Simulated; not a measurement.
A series at Ge: from `[CH3][Ge]([CH3])([CH3])[C]#N`, ligands are replaced one by one, each step taking up H₂ and setting free CH₄; n counts the steps. PBE0-D4/def2-TZVP geometries.

```
n                        molecule  HOMO energy, ωB97M-V/def2-TZVPP (eV)
0  `[CH3][Ge]([CH3])([CH3])[C]#N`                                -11.02
1        `[CH3][GeH]([CH3])[C]#N`                                -11.24
2              `[CH3][GeH2][C]#N`                                     ?
3                   `N#[C][GeH3]`                                -11.99
```

**Question.** By hand: fit a straight line y = ȳ + b (n − n̄) to the 3 given rows and predict n = 2.

**Answer.** n̄ = 1.333, ȳ = -11.417; Σ(n − n̄)(y − ȳ) = -1.543, Σ(n − n̄)² = 4.667, so b = -0.331 eV a step. Prediction: -11.417 + (-0.331) × (0.667) = -11.64 eV.

**Question.** By hand: compare with the computed value, -11.58 eV, and give the steps along the whole series.

**Answer.** The line misses by 0.06 eV (computed minus predicted). Steps: -0.22, -0.34, -0.41 eV.

The steps grow at each stage, from -0.22 to -0.41 eV, so the series is curved. The highest orbital can change its character along such a series. The miss is 6.2 % of the series' range.

Wall times of runs on species here (6 to 15 atoms): PBE0-D4/def2-TZVPP single point (4 runs), 1 to 12 s each on 2 to 4 threads; PBE0-D4/def2-TZVP vibrational analysis (4 runs), 28 s to 6 min each on 2 to 4 threads, plus one NVIDIA H100 GPU for one of the runs. The processor was Arm Neoverse V1 (where recorded). Some hosts and some GPUs were shared, and the program was a development build.
